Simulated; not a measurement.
The same carbene extrusion along the group Mg, Zn, Cd.

Calculated with an electronic-structure code (gas phase, PBE0-D4/def2-TZVP geometries, no zero-point term in ΔE). CCSD(T)/CBS is the MP2 limit (def2-TZVPP, def2-QZVPP) plus CCSD(T) − MP2 in def2-TZVPP, frozen cores. This one scheme is used for every species. Functionals use def2-TZVPP. Triplets are unrestricted, without spin–orbit coupling. def2 core potentials past Kr. For Cd, Mg outer-core shells are correlated without core-valence functions, which leaves a few kJ/mol of doubt a bond. Scalar relativity is left out up to krypton. Each species was taken in one conformer, which may not be the lowest.

```
                                             reaction  CCSD(T)/CBS(def2) (eV)
`C[S][Mg][NH2]` → `[CH2]` (triplet) + `[NH2][Mg][SH]`                       ?
`C[S][Zn][NH2]` → `[CH2]` (triplet) + `[NH2][Zn][SH]`                    4.23
`C[S][Cd][NH2]` → `[CH2]` (triplet) + `[NH2][Cd][SH]`                    4.23
```

(1) Fill in the missing values. (An estimate is asked.)

Largest T1 diagnostic: 0.015, for `[NH2][Zn][SH]`.

Answers

(1) Computed: `C[S][Mg][NH2]` → `[CH2]` (triplet) + `[NH2][Mg][SH]`: +4.17 eV.

Wall times of runs on species here: CCSD(T)/def2-TZVPP single point (5 runs), 1 s to 4.1 min each. They ran on 2 to 4 threads of various AMD EPYC and Arm Neoverse processors (where recorded), plus one NVIDIA H100 GPU for one of the runs. Some shared hosts and GPUs; development build.
